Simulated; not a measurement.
`C[O][Mg][Cl]` + `CBC(C)N` → `C[O][Mg][NH2]` + `CBC(C)Cl`  (redistribution)

Program: an electronic-structure code. Geometries: PBE0-D4/def2-TZVP. ΔE: electronic, gas phase. CCSD(T)/CBS adds triple-zeta CCSD(T) − MP2 to the extrapolated MP2 energy (def2 sets, frozen cores). DFT in def2-TZVPP. B3LYP here is the variant with VWN-RPA as its local correlation; programs differ in this. For Mg outer-core shells are correlated without core-valence functions, which leaves a few kJ/mol of doubt a bond. Each species was taken in one conformer, which may not be the lowest. Close contacts that the SMILES don't draw, and that count in the energies: Cl···B 2.30 Å in `CBC(C)Cl`.

| level | ΔE (kJ/mol) | difference from CCSD(T)/CBS |
| --- | --- | --- |
| PBE-D4 | 106.1 | -9.1 |
| r2SCAN-D4 | 115.5 | 0.3 |
| PBE0-D4 | 118.1 | 2.9 |
| B3LYP-D4 | 115.6 | 0.4 |
| ωB97X-V | 123.1 | 7.9 |
| ωB97M-V | 117.5 | 2.3 |
| B2PLYP | 115.8 | 0.6 |
| PBE | 107.6 | -7.6 |
| r2SCAN | 115.6 | 0.4 |
| PBE0 | 119.4 | 4.2 |
| B3LYP | 118.3 | 3.1 |
| HF/def2-TZVPP | 150.5 | 35.3 |
| MP2/def2-TZVPP | 109.7 | -5.5 |
| SCS-MP2/def2-TZVPP | 113.4 | -1.8 |
| CCSD/def2-TZVPP | 120.7 | 5.5 |
| CCSD(T)/def2-TZVPP | 114.0 | -1.2 |
| HF/def2-QZVPP | 151.8 | 36.6 |
| MP2/def2-QZVPP | 110.8 | -4.4 |
| SCS-MP2/def2-QZVPP | 115.0 | -0.2 |
| HF/CBS(def2) | 152.0 | 36.8 |
| MP2/CBS(def2) | 110.9 | -4.3 |
| CCSD/CBS(def2) | 121.9 | 6.7 |
| CCSD(T)/CBS | 115.2 | 0 |

Largest T1 diagnostic among the species: 0.010.

In def2-TZVPP, CCSD(T) changes the Hartree–Fock value by −36.5 kJ/mol (the triples alone add −6.7 kJ/mol) and MP2 changes it by −40.8 kJ/mol. From PBE to PBE0 (25 % exact exchange), in def2-TZVPP and without D4, ΔE moves by +11.7 kJ/mol.

CCSD(T)/CBS has its own doubt, a few kJ/mol and more with outer-core shells, so smaller differences from it don't rank the levels.

Wall-clock times of runs on species here (7 to 15 atoms): PBE-D4/def2-TZVPP single point (4 runs), 0.85 to 4.8 s each; B3LYP-D4/def2-TZVPP single point (4 runs), 1.3 to 9.5 s each; r2SCAN-D4/def2-TZVPP single point (4 runs), 1.2 to 9 s each; wB97M-V/def2-TZVPP single point (4 runs), 2.7 to 22 s each; PBE0-D4/def2-TZVP relaxation (4 runs), 6.5 to 53 s each; CCSD(T)/def2-TZVPP single point (4 runs), 12 s to 15 min each. They ran on 4 threads of various Arm Neoverse and Intel Xeon processors. The hosts were shared, so the times are rough. The program was a development build.
